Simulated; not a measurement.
Ligand exchange: C2H2 + SiH(NH2)(SiH3)2 → C2H4Si + SiH2(NH2)(SiH3)

Species: C2H2 (acetylene) `C#C`, singlet; SiH(NH2)(SiH3)2, singlet; C2H4Si (ethynylsilane) `C#C[SiH3]`, singlet; SiH2(NH2)(SiH3), singlet. The partners trade H for SiH3: C–H and Si–SiH3 bonds give way to C–SiH3 and Si–H.

Shapes, held fixed at every level: PBE0-D4/def2-TZVP. Flexible molecules stand in one conformer, not always the lowest. Programs: an electronic-structure code. Electronic energies: no zero-point or thermal term.

| level | kind | ΔE (kJ/mol) | less CCSD(T)/CBS estimate | core time (sum over the molecules) |
| --- | --- | --- | --- | --- |
| r2SCAN0-D4/def2-TZVPP | global hybrid | -31.1 | +1.9 | 27 s |
| wB97X-V/def2-TZVPP | range-separated hybrid | -31.7 | +1.3 | 48 s |
| B2PLYP/def2-TZVPP | double hybrid | -39.9 | -6.9 | 37 s |
| CCSD(T)/def2-SVP | coupled cluster or CI | -33.5 | -0.5 | 16 s |
| CCSD/def2-SVP | coupled cluster or CI | -34.2 | -1.2 | – |
| CCSD(T)/def2-TZVPP | coupled cluster or CI | -34.4 | -1.4 | 3.1 min |
| CCSD/def2-TZVPP | coupled cluster or CI | -36.1 | -3.1 | – |
| CCSD(T)/CBS estimate | coupled cluster or CI | -33.0 | 0.0 | 4.8 min |

The highest level, CCSD(T)/CBS estimate, gives ΔE = -33.0 kJ/mol; the levels span -39.9 to -31.1. The column of differences is taken from that level and isn't an error. No measured value is set beside it here. The CBS estimate extrapolates MP2 from def2-TZVPP and def2-QZVPP and adds CCSD(T) − MP2 in the triple-zeta set, cores frozen. Core time is wall time times threads, on shared x86 and Arm servers, and rough.

Run times: 23 of the runs behind this (inputs of 4 to 13 atoms) needed 0.25 to 63 s of wall time each (median 2.5 s), on 2 to 4 threads of AMD EPYC 9R45 (where recorded), plus one NVIDIA H100 GPU for one of the runs. Some hosts and some GPUs were shared, so the times are rough. The program was a development build.
